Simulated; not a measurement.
Gas-phase reaction R1 + R2 → P1 + P2, each structure at its B3LYP-D3(BJ)/def2-TZVP stationary point, reached from a drawn start (curvature not checked).
R1, Cl3Ti (SMILES [Cl][Ti]([Cl])[Cl]) (charge 0, multiplicity 2):
```xyz
4

Ti     0.000     0.000     0.000
Cl     2.202     0.000     0.000
Cl    -1.101     1.907     0.000
Cl    -1.101    -1.907     0.000
```
P1, Cl2Ti (SMILES [Cl][Ti][Cl]) (charge 0, multiplicity 3, Z-matrix in Å and degrees):
```
Ti
Cl 1 2.2491
Cl 1 2.2491 2 180.00
```
R2: H atom, charge 0, multiplicity 2.
P2, HCl (SMILES Cl) (charge 0, multiplicity 1):
```xyz
2

Cl     0.0000     0.0000     0.6410
H      0.0000     0.0000    -0.6410
```

P less R. No zero-point or thermal terms; singlets are restricted closed shells; open shells are unrestricted; no spin–orbit coupling. The spin states of the d-block species are the ones drawn and need not be the lowest.

Frozen-core correlation throughout. CBS(a, b) extrapolates the correlation energy as X⁻³ and adds the Hartree–Fock energy of set b.

The values were computed with an electronic-structure code. Each number belongs to the level named beside it.

### Question
Estimate the reaction energy that HF/def2-SVPD returns for this input.

### Answer
-85 kJ/mol

### Question
Give the reaction energy at the level MP2/CBS(def2-TZVPPD, def2-QZVPPD) + ΔCCSD(T)/def2-TZVPPD.

### Answer
-23 kJ/mol

### Question
Estimate the reaction energy that B97M-V/def2-TZVPPD returns for this input.

### Answer
-2 kJ/mol
